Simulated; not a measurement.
Reactions of C2H3AlF2O, SMILES `FC1(F)O[CH]1[AlH2]`.

Calculated with an electronic-structure code (gas phase, PBE0-D4/def2-TZVP geometries, no zero-point term in ΔE). CCSD(T)/CBS is the MP2 limit (def2-TZVPP, def2-QZVPP) plus CCSD(T) − MP2 in def2-TZVPP, frozen cores. This one scheme is used for every species. DFT in def2-TZVPP. def2 core potentials past Kr. For I outer-core shells are correlated without core-valence functions, which leaves a few kJ/mol of doubt a bond. One conformer a species, not always the lowest.

```csv
reaction,ωB97M-V (eV)
`FC1(F)O[CH]1[AlH2]` + `N[SiH2]S` → `N[SiH2][S][AlH2]` + `FC1(F)CO1`,-1.34
`FC1(F)O[CH]1[AlH2]` + `C#C` → `C#[C][AlH2]` + `FC1(F)CO1`,-0.64
`FC1(F)O[CH]1[AlH2]` + `C[NH][AlH2]` → `C[N]([AlH2])[AlH2]` + `FC1(F)CO1`,-0.86
`FC1(F)O[CH]1[AlH2]` + HI → `[AlH2][I]` + `FC1(F)CO1`,-1.61
`FC1(F)O[CH]1[AlH2]` + `OC=S` → `[AlH2][O]C=S` + `FC1(F)CO1`,-1.41
```

Question: Give the CCSD(T)/CBS values in the same order. (Estimate.)

Answer: Computed: -1.36, -0.65, -0.88, -1.65, -1.44 eV.

Largest T1 diagnostic: 0.018, for `[AlH2][O]C=S`.

Wall times of runs on species here: PBE0-D4/def2-TZVP vibrational analysis (11 runs), 3.6 s to 3.6 min each. They ran on 2 to 4 threads of various AMD EPYC, Arm Neoverse and Intel Xeon processors (where recorded). Some shared hosts; development build.
